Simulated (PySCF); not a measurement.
Job file and geometry (Å, from PBE0-D3(BJ)/def2-SVP) of an NMR shielding run on `F[CH2][GeH2][AsH2]`, CH6AsFGe, GIAO HF/pcSseg-2 NMR shielding, non-relativistic, gas phase in PySCF 2.14.0, density-fitted response routines; density fitting, a coarse starting grid and PySCF grid level 2 are the driver's defaults:

```
{"job": {"kind": "nmr", "xc": "HF", "basis": "pcSseg-2", "pop": false}, "charge": 0, "multiplicity": 1}
F     -1.001500    -1.675994     1.077655
C     -1.270130    -0.834852     0.021137
Ge    -0.242460     0.838339     0.246640
As     2.121204     0.354097     0.457022
H     -2.353975    -0.629408    -0.011805
H     -0.985851    -1.332889    -0.921367
H     -0.718144     1.547118     1.528861
H     -0.491346     1.757679    -0.967054
H      1.796906    -0.927082     1.219243
H      2.130353    -0.382759    -0.880702
```

Q: Write the output of this run.

A: 
```
final grid: 81160 points
cycle   1  E = -4450.3584958251  dE = -1.538e+00  |g| = 9.094e-01  |ddm| = 2.155e+00
cycle   2  E = -4450.4259681958  dE = -6.747e-02  |g| = 5.881e-01  |ddm| = 4.913e-01
cycle   3  E = -4450.4540862977  dE = -2.812e-02  |g| = 7.070e-02  |ddm| = 1.865e-01
cycle   4  E = -4450.4554529914  dE = -1.367e-03  |g| = 2.384e-02  |ddm| = 6.858e-02
cycle   5  E = -4450.4556164150  dE = -1.634e-04  |g| = 8.226e-03  |ddm| = 2.362e-02
cycle   6  E = -4450.4556397733  dE = -2.336e-05  |g| = 2.093e-03  |ddm| = 1.015e-02
cycle   7  E = -4450.4556420719  dE = -2.299e-06  |g| = 7.649e-04  |ddm| = 3.411e-03
cycle   8  E = -4450.4556424015  dE = -3.296e-07  |g| = 1.518e-04  |ddm| = 1.541e-03
cycle   9  E = -4450.4556424160  dE = -1.453e-08  |g| = 5.653e-05  |ddm| = 3.223e-04
cycle  10  E = -4450.4556424170  dE = -9.968e-10  |g| = 1.814e-05  |ddm| = 6.721e-05
converged SCF energy = -4450.4556424170

GIAO shielding tensors (ppm)
atom      isotropic    diamagn.    paramagn.     s11        s22        s33       span
  0 F      490.685     466.461      24.223    429.570    495.250    547.234    117.663
  1 C      120.136     233.390    -113.254     75.620    102.569    182.221    106.601
  2 Ge    1637.015    2754.431   -1117.417   1540.771   1663.688   1706.584    165.813
  3 As    2049.497    2876.558    -827.061   1957.796   1990.551   2200.146    242.350
  4 H       27.027      27.918      -0.891     22.071     27.139     31.871      9.800
  5 H       27.453      29.138      -1.685     22.788     27.307     32.264      9.476
  6 H       27.679      29.196      -1.517     21.098     22.797     39.143     18.046
  7 H       27.839      29.496      -1.657     21.468     22.611     39.436     17.968
  8 H       29.354      29.997      -0.643     21.631     25.390     41.041     19.410
  9 H       29.943      30.565      -0.622     22.830     24.663     42.337     19.507
```

Q: Turn these shieldings into chemical shifts. Shifts are taken against calculated references (same method and geometry level): CFCl3 for 19F (σ = 245.28 ppm); 13C (σ = 191.47 ppm) and 1H (σ = 31.68 ppm) against TMS; GeMe4 for 73Ge (σ = 1492.80 ppm); AsH3 for 75As (σ = 1971.27 ppm).

A: Averaging equivalent atoms: F 0: -245.4; C 1: 71.3; Ge 2: -144; As 3: -78; H 4/5: 4.44; H 6/7: 3.92; H 8/9: 2.03 ppm. Unscaled 19F shifts against computed CFCl3 carry errors that often reach 10 to 50 ppm.

Relativistic effects, spin–orbit coupling among them, are left out; they matter for As, Ge and for the light atoms bonded to it.

Size and cost of the density-fitted run: 282 basis functions, about 27 core-seconds.
